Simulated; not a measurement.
Input (B3LYP-D3(BJ)/def2-TZVP):

Input:
```yaml
crystal:
  periodic: [false, false, false]
  atoms:
    - {symbol: C, position_ang: [1.28034927, -0.07031094, 0.04308996]}
    - {symbol: C, position_ang: [-0.19910153, -0.16181197, 0.15705470]}
    - {symbol: C, position_ang: [-1.26665384, 0.49463246, 0.51262966]}
    - {symbol: C, position_ang: [-1.53367897, -0.86657443, -0.20676381]}
    - {symbol: H, position_ang: [1.76743775, -0.92873517, 0.52441735]}
    - {symbol: H, position_ang: [1.58431447, -0.07591197, -1.01136302]}
    - {symbol: H, position_ang: [1.68060234, 0.84597366, 0.50519757]}
    - {symbol: H, position_ang: [-1.59099560, 1.46374770, 0.88228621]}
    - {symbol: H, position_ang: [-1.74859064, -0.61036906, -1.37524804]}
basis:
  gaussian:
    orbitals: def2-TZVP
hamiltonian:
  xc: b3lyp
  dispersion: d3bj
total_charge: -1
relax: {f_tol: 0.002, max_steps: 150}
```

End of the output:

```
mean field evaluation 192: about -4226.3653 eV, gradient 2.1e-5 eV
mean field -4226.36529540 eV, -155.3160598726 hartree, gradient 1.2e-5 eV, S^2 0.000000; 1 other end points of the search recorded, 0 dependent functions left out
the calculation of the forces begins
reference -4226.36553634 eV, -155.3160687269 hartree; 15, 15 occupied and 139, 139 virtual orbitals, 940 factors
Total energy: -4226.62196677 eV, -155.3254923716 hartree
Atom 0 at     1.257084    -0.036143     0.016947 Å, force     0.000443     0.000412     0.000366 eV/Å
Atom 1 at    -0.220726     0.031136    -0.069450 Å, force    -0.001183    -0.000732    -0.000597 eV/Å
Atom 2 at    -1.274428     0.682503     0.330463 Å, force     0.000300     0.000414    -0.000713 eV/Å
Atom 3 at    -1.385331    -0.875833    -0.238147 Å, force    -0.000110     0.000316    -0.000469 eV/Å
Atom 4 at     1.524376    -0.955064     0.559004 Å, force     0.000011    -0.000022     0.000134 eV/Å
Atom 5 at     1.719808    -0.118701    -0.974967 Å, force    -0.000020    -0.000013    -0.000015 eV/Å
Atom 6 at     1.697172     0.828037     0.530590 Å, force    -0.000214     0.000038     0.000020 eV/Å
Atom 7 at    -1.564529     1.328567     1.152754 Å, force     0.000460    -0.000138     0.000734 eV/Å
Atom 8 at    -1.779743    -0.793863    -1.275895 Å, force     0.000314    -0.000274     0.000539 eV/Å
Dipole moment:     0.992633     0.581646     0.033493 e Å
```

It need not be the lowest isomer of its formula. Whether it binds its extra electron was not tested at this geometry.
